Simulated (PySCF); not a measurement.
Geometry:
| atom | x (Å) | y (Å) | z (Å) |
| --- | --- | --- | --- |
| Hf1 | 0.082 | 0.000 | -1.330 |
| C2 | -1.250 | -0.090 | 0.766 |
| C3 | -0.504 | 1.113 | 0.825 |
| C4 | 0.867 | 0.773 | 0.906 |
| C5 | 0.969 | -0.643 | 0.911 |
| C6 | -0.339 | -1.176 | 0.829 |
| H7 | -2.333 | -0.170 | 0.670 |
| H8 | -0.913 | 2.122 | 0.788 |
| H9 | 1.702 | 1.472 | 0.937 |
| H10 | 1.895 | -1.216 | 0.949 |
| H11 | -0.601 | -2.232 | 0.796 |
| Br12 | 2.437 | 0.002 | -2.175 |
| Br13 | -1.015 | 1.966 | -2.415 |
| Br14 | -1.016 | -1.966 | -2.414 |

Geometry: PBE0-D3(BJ)/def2-SVP; GIAO absolute shieldings from PySCF 2.14, gas phase, scalar relativity only through the core potential, averaged over equivalent atoms.

At wB97X-D/pcSseg-1 (def2-TZVP on Hf) (273 basis functions, 98 s wall time on 1 thread of an Intel Xeon 6975P-C, shared host):
```
           atoms  σ (ppm)
  C2/C3/C4/C5/C6     63.2
H7/H8/H9/H10/H11    24.53
  Br12/Br13/Br14   1916.7
```

Problem. What do these become at PBE0/pcSseg-1 (def2-TZVP on Hf)?

Solution. 
| atoms | σ at PBE0/pcSseg-1 (def2-TZVP on Hf) | change |
| --- | --- | --- |
| C2/C3/C4/C5/C6 | 64.0 | +0.8 |
| H7/H8/H9/H10/H11 | 24.43 | -0.10 |
| Br12/Br13/Br14 | 1846.7 | -70.0 |

The largest change is at Br12/Br13/Br14 (bromine bonded to Hf). Cost: 273 basis functions, 89 s wall time on 1 thread of an Intel Xeon 6975P-C, shared host.

Hf is described by an effective core potential, so it has no shielding of its own here; spin–orbit effects on the atoms bonded to it, which can be large, are absent, and the values of these neighbours are rough. Relativistic effects, spin–orbit coupling among them, are left out; they matter for Br and for the light atoms bonded to it. The averaged Br atoms aren't alike in the static structure (σ from 1904 to 1929 ppm); the average presumes fast exchange among these sites.
